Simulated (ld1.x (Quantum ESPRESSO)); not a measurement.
PBE PAW dataset for thallium (Tl), scalar-relativistic all-electron reference.

Input for ld1.x (Quantum ESPRESSO) 7.5:

```
&input
   title='Tl', zed=81., rel=1, dft='PBE', iswitch=3,
   config='[Xe] 4f14 5d10 6s2 6p1',
   nld=3, rlderiv=3.80, eminld=-3.0, emaxld=5.0, deld=0.02
 /
 &inputp
   pseudotype=3, lpaw=.true., tm=.true., lloc=-1, rcloc=2.00,
   nlcc=.true., new_core_ps=.true.,
   which_augfun='BESSEL', rmatch_augfun=1.55,
   file_pseudopw='Tl.UPF', file_wfcaegen='ae.wfc', file_wfcncgen='nc.wfc', file_beta='beta', file_chi='chi', file_wfcusgen='us.wfc'
 /
6
6S  1  0   2.00   0.00  1.90  2.50  0.0
6S  1  0   0.00   4.00  1.90  2.50  0.0
6P  2  1   1.00   0.00  2.85  3.50  0.0
6P  2  1   0.00   0.15  2.85  3.50  0.0
5D  3  2  10.00   0.00  1.70  2.25  0.0
5D  3  2   0.00  -0.80  1.70  2.25  0.0
 &test
   configts(1)='5d10 6s2 6p1'
 /
```

Command:

```bash
ld1.x < Tl.in > Tl.out
```

Resulting log (shortened: banner, matrices, multipoles, cross overlaps and the repeated all-electron block are left out):

```
Program LD1 v.7.5
     --------------------------- All-electron run ----------------------------

     Tl
     scalar relativistic calculation

     atomic number is 81.00
     dft =PBE   lsd =0 sic =0 latt =0  beta=0.20 tr2=1.0E-14
     Exchange-correlation= PBE
                           (   1   4   3   4   0   0   0)
     mesh =1281 r(mesh) = 100.03807 a.u. xmin = -7.00 dx = 0.01250
     1 Ry =  13.60569312 eV, c = 137.03599908

     n l     nl                  e(Ry)          e(Ha)          e(eV)
     1 0     1S 1( 2.00)     -6294.3326     -3147.1663    -85638.7575
     2 0     2S 1( 2.00)     -1120.6766      -560.3383    -15247.5817
     2 1     2P 1( 6.00)      -963.6756      -481.8378    -13111.4741
     3 0     3S 1( 2.00)      -267.4966      -133.7483     -3639.4772
     3 1     3P 1( 6.00)      -222.3208      -111.1604     -3024.8283
     4 0     4S 1( 2.00)       -59.7044       -29.8522      -812.3193
     4 1     4P 1( 6.00)       -44.9000       -22.4500      -610.8951
     3 2     3D 1(10.00)      -175.5770       -87.7885     -2388.8473
     5 0     5S 1( 2.00)        -9.6283        -4.8142      -131.0001
     5 1     5P 1( 6.00)        -5.5930        -2.7965       -76.0966
     4 2     4D 1(10.00)       -27.5636       -13.7818      -375.0225
     4 3     4F 1(14.00)        -8.3807        -4.1904      -114.0254
     5 2     5D 1(10.00)        -1.1382        -0.5691       -15.4857
     6 0     6S 1( 2.00)        -0.7016        -0.3508        -9.5458
     6 1     6P 1( 1.00)        -0.1742        -0.0871        -2.3703

     final scf error:  7.8E-15 reached in  26 iterations

     Etot =  -40491.900530 Ry,  -20245.950265 Ha, -550920.372580 eV

     Ekin =   45624.297902 Ry,   22812.148951 Ha,  620750.196201 eV
     Encl = -101000.877865 Ry,  -50500.438932 Ha,-1374186.949381 eV
     Eh   =   15641.308833 Ry,    7820.654417 Ha,  212810.848030 eV
     Exc  =    -756.629401 Ry,    -378.314700 Ha,  -10294.467431 eV

     normalization and overlap integrals

     s(1S/1S) =  1.000000  <r> =   0.0163  <r2> =    0.0004  r(max) =   0.0100
     s(2S/2S) =  1.000000  <r> =   0.0687  <r2> =    0.0056  r(max) =   0.0582
     s(2P/2P) =  1.000000  <r> =   0.0623  <r2> =    0.0048  r(max) =   0.0482
     s(3S/3S) =  1.000000  <r> =   0.1775  <r2> =    0.0361  r(max) =   0.1642
     s(3P/3P) =  1.000000  <r> =   0.1793  <r2> =    0.0373  r(max) =   0.1642
     s(4S/4S) =  1.000000  <r> =   0.3916  <r2> =    0.1730  r(max) =   0.3699
     s(4P/4P) =  1.000000  <r> =   0.4176  <r2> =    0.1981  r(max) =   0.3889
     s(3D/3D) =  1.000000  <r> =   0.1624  <r2> =    0.0309  r(max) =   0.1327
     s(5S/5S) =  1.000000  <r> =   0.8770  <r2> =    0.8622  r(max) =   0.8030
     s(5P/5P) =  1.000000  <r> =   1.0076  <r2> =    1.1466  r(max) =   0.9099
     s(4D/4D) =  1.000000  <r> =   0.4398  <r2> =    0.2233  r(max) =   0.3938
     s(4F/4F) =  1.000000  <r> =   0.4677  <r2> =    0.2629  r(max) =   0.3563
     s(5D/5D) =  1.000000  <r> =   1.3903  <r2> =    2.2762  r(max) =   1.1113
     s(6S/6S) =  1.000000  <r> =   2.4783  <r2> =    7.0215  r(max) =   2.0762
     s(6P/6P) =  1.000000  <r> =   3.8559  <r2> =   17.6756  r(max) =   2.9097

     ------------------------ End of All-electron run ------------------------

     --------------------- Generating PAW atomic setup --------------------

      Generating local potential from pseudized AE potential:
      Matching radius rcloc =   2.0000

      Local pseudo, rcloc= 2.025 Estimated cut-off energy=     6.15 Ry

      Computing core charge for nlcc:

       r > 0.93 : true rho core
      Core charge pseudized with two Bessel functions
      Integrated core pseudo-charge :  20.14
      Wfc-us  6S rcutus= 2.473  Estimated cut-off energy=     7.74 Ry
      Wfc-us  6S rcutus= 2.473  Estimated cut-off energy=    17.98 Ry
      Wfc-us  6P rcutus= 3.510  Estimated cut-off energy=     6.25 Ry
      Wfc-us  6P rcutus= 3.510  Estimated cut-off energy=     7.17 Ry
      Wfc-us  5D rcutus= 2.238  Estimated cut-off energy=    24.03 Ry
      Wfc-us  5D rcutus= 2.238  Estimated cut-off energy=    29.44 Ry

     Required augmentation: BESSEL   radius:    1.550000
     Suggested rho cutoff for augmentation:  40.93 Ry

     Estimated PAW energy = -836.615958 Ryd

     ------------------- End of pseudopotential generation -------------------

     Computing logarithmic derivative in   3.80692
     Computing logarithmic derivative in   3.80692
     Computing the partial wave expansion
     R is outside the sphere for l=    0 j= 0.00
     R is outside the sphere for l=    0 j= 0.00
     R is outside the sphere for l=    1 j= 0.00
     R is outside the sphere for l=    1 j= 0.00
     R is outside the sphere for l=    2 j= 0.00
     R is outside the sphere for l=    2 j= 0.00

     ---------------------- Testing the pseudopotential ----------------------

     Tl
     scalar relativistic calculation

     atomic number is 81.00   valence charge is 13.00
     dft = SLA  PW   PBX  PBC   lsd =0 sic =0 latt =0  beta=0.20 tr2=1.0E-14
     mesh =1281 r(mesh) = 100.03807 xmin = -7.00 dx = 0.01250

     n l     nl             e AE (Ry)        e PS (Ry)    De AE-PS (Ry)
     3 2     5D   1(10.00)       -1.13818       -1.13818        0.00000
     1 0     6S   1( 2.00)       -0.70160       -0.70161        0.00000
     2 1     6P   1( 1.00)       -0.17421       -0.17421        0.00000

     eps = 2.2E-15  iter =  3

     Etot =  -40491.900530 Ry,  -20245.950265 Ha, -550920.372580 eV
     Etotps =  -836.615966 Ry,    -418.307983 Ha,  -11382.740098 eV

     Ekin =     225.021688 Ry,     112.510844 Ha,    3061.576034 eV
     Encl =    -396.666170 Ry,    -198.333085 Ha,   -5396.918188 eV
     Ehrt =      91.657913 Ry,      45.828957 Ha,    1247.069441 eV
     Ecxc =    -756.629397 Ry,    -378.314699 Ha,  -10294.467385 eV
     (Ecc =     -51.157003 Ry,     -25.578501 Ha,    -696.026483 eV)

     ---------------------- End of pseudopotential test ----------------------
```

Generation and configuration tests took about 4.3 s on one core of a shared server CPU.

Transferability test of the new file with ld1.x, input:

```
&input
   title='Tl', zed=81., rel=1, dft='PBE', iswitch=2,
   config='[Xe] 4f14 5d10 6s2 6p1'
 /
 &test
   file_pseudo='Tl.UPF', nconf=8,
   configts(1)='5d10 6s2 6p1',
   configts(2)='5d10 6s2 6p0',
   configts(3)='5d10 6s1 6p0',
   configts(4)='5d10 6s0 6p0',
   configts(5)='5d10 6s1 6p1',
   configts(6)='5d9 6s2 6p1',
   configts(7)='5d10 6s1 6p2',
   configts(8)='5d10 6s2 6p1.3'
 /
```

```bash
ld1.x < Tl.test.in > Tl.test.out
```

Pseudopotential blocks of its output, shortened (energy terms left out):

```
     ---------------------- Testing the pseudopotential ----------------------

     n l     nl             e AE (Ry)        e PS (Ry)    De AE-PS (Ry)
     3 2     5D   1(10.00)       -1.13818       -1.13818        0.00000
     1 0     6S   1( 2.00)       -0.70160       -0.70161        0.00000
     2 1     6P   1( 1.00)       -0.17421       -0.17421        0.00000

     eps = 2.2E-15  iter =  3

     Etot =  -40491.900530 Ry,  -20245.950265 Ha, -550920.372581 eV
     Etotps =  -836.615966 Ry,    -418.307983 Ha,  -11382.740098 eV

     ---------------------- End of pseudopotential test ----------------------

          ---------------------- Testing the pseudopotential ----------------------

     n l     nl             e AE (Ry)        e PS (Ry)    De AE-PS (Ry)
     3 2     5D   1(10.00)       -1.67244       -1.67422        0.00179
     1 0     6S   1( 2.00)       -1.19866       -1.19785       -0.00082
     2 1     6P   1( 0.00)       -0.60196       -0.60130       -0.00066

     eps = 9.6E-15  iter = 12

     Etot =  -40491.520765 Ry,  -20245.760383 Ha, -550915.205618 eV
     Etotps =  -836.236244 Ry,    -418.118122 Ha,  -11377.573717 eV
     dEtot_ae =       0.379765 Ry
     dEtot_ps =       0.379722 Ry,   Delta E=       0.000043 Ry

     ---------------------- End of pseudopotential test ----------------------

          ---------------------- Testing the pseudopotential ----------------------

     n l     nl             e AE (Ry)        e PS (Ry)    De AE-PS (Ry)
     3 2     5D   1(10.00)       -2.43702       -2.44153        0.00451
     1 0     6S   1( 1.00)       -1.86485       -1.86381       -0.00104
     2 1     6P   1( 0.00)       -1.17805       -1.17635       -0.00170

     eps = 8.7E-15  iter =  9

     Etot =  -40489.993497 Ry,  -20244.996748 Ha, -550894.426070 eV
     Etotps =  -834.709680 Ry,    -417.354840 Ha,  -11356.803751 eV
     dEtot_ae =       1.907033 Ry
     dEtot_ps =       1.906286 Ry,   Delta E=       0.000747 Ry

     ---------------------- End of pseudopotential test ----------------------

          ---------------------- Testing the pseudopotential ----------------------

     n l     nl             e AE (Ry)        e PS (Ry)    De AE-PS (Ry)
     3 2     5D   1(10.00)       -3.25725       -3.26261        0.00535  !
     1 0     6S   1( 0.00)       -2.57367       -2.57773        0.00406
     2 1     6P   1( 0.00)       -1.80271       -1.80255       -0.00016

     eps = 1.7E-15  iter = 10

     Etot =  -40487.778213 Ry,  -20243.889107 Ha, -550864.285603 eV
     Etotps =  -832.492619 Ry,    -416.246310 Ha,  -11326.639106 eV
     dEtot_ae =       4.122317 Ry
     dEtot_ps =       4.123347 Ry,   Delta E=      -0.001030 Ry

     ---------------------- End of pseudopotential test ----------------------

          ---------------------- Testing the pseudopotential ----------------------

     n l     nl             e AE (Ry)        e PS (Ry)    De AE-PS (Ry)
     3 2     5D   1(10.00)       -1.80546       -1.80759        0.00213
     1 0     6S   1( 1.00)       -1.29043       -1.28980       -0.00063
     2 1     6P   1( 1.00)       -0.66987       -0.66935       -0.00052

     eps = 1.3E-15  iter = 13

     Etot =  -40490.912387 Ry,  -20245.456194 Ha, -550906.928209 eV
     Etotps =  -835.627951 Ry,    -417.813976 Ha,  -11369.297469 eV
     dEtot_ae =       0.988143 Ry
     dEtot_ps =       0.988015 Ry,   Delta E=       0.000128 Ry

     ---------------------- End of pseudopotential test ----------------------

          ---------------------- Testing the pseudopotential ----------------------

     n l     nl             e AE (Ry)        e PS (Ry)    De AE-PS (Ry)
     3 2     5D   1( 9.00)       -2.00971       -1.98602       -0.02369  !
     1 0     6S   1( 2.00)       -1.37813       -1.38761        0.00948  !
     2 1     6P   1( 1.00)       -0.71680       -0.72297        0.00617  !

     eps = 6.3E-15  iter = 14

     Etot =  -40490.339553 Ry,  -20245.169776 Ha, -550899.134403 eV
     Etotps =  -835.062610 Ry,    -417.531305 Ha,  -11361.605617 eV
     dEtot_ae =       1.560977 Ry
     dEtot_ps =       1.553356 Ry,   Delta E=       0.007622 Ry

     ---------------------- End of pseudopotential test ----------------------

          ---------------------- Testing the pseudopotential ----------------------

     n l     nl             e AE (Ry)        e PS (Ry)    De AE-PS (Ry)
     3 2     5D   1(10.00)       -1.27309       -1.27409        0.00100
     1 0     6S   1( 1.00)       -0.79315       -0.79283       -0.00032
     2 1     6P   1( 2.00)       -0.23323       -0.23317       -0.00006

     eps = 5.3E-15  iter = 17

     Etot =  -40491.356445 Ry,  -20245.678222 Ha, -550912.969924 eV
     Etotps =  -836.071952 Ry,    -418.035976 Ha,  -11375.338403 eV
     dEtot_ae =       0.544085 Ry
     dEtot_ps =       0.544015 Ry,   Delta E=       0.000071 Ry

     ---------------------- End of pseudopotential test ----------------------

          ---------------------- Testing the pseudopotential ----------------------

     n l     nl             e AE (Ry)        e PS (Ry)    De AE-PS (Ry)
     3 2     5D   1(10.00)       -1.01069       -1.01043       -0.00026
     1 0     6S   1( 2.00)       -0.57967       -0.57972        0.00005
     2 1     6P   1( 1.30)       -0.07037       -0.07038        0.00002

     eps = 2.0E-15  iter = 10

     Etot =  -40491.936806 Ry,  -20245.968403 Ha, -550920.866143 eV
     Etotps =  -836.652256 Ry,    -418.326128 Ha,  -11383.233849 eV
     dEtot_ae =      -0.036276 Ry
     dEtot_ps =      -0.036290 Ry,   Delta E=       0.000014 Ry

     ---------------------- End of pseudopotential test ----------------------
```
